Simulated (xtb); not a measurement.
Here is a job for xtb.
```
$ xtb mol.xyz --gfn 2 --chrg -1 --opt vtight --json

# file mol.xyz
3

N      0.01740741     0.49620674     0.13984617
H     -0.80269470    -0.16155527    -0.04027442
H      0.81239960    -0.27213275    -0.03497195
```

Q: What does this run give for the total energy at the end of the optimisation, HOMO-LUMO gap?

A: 
```json
{
 "total_energy_at_the_end_of_the_optimisation": "-4.003176 Ha",
 "HOMO-LUMO gap": "9.88 eV"
}
```
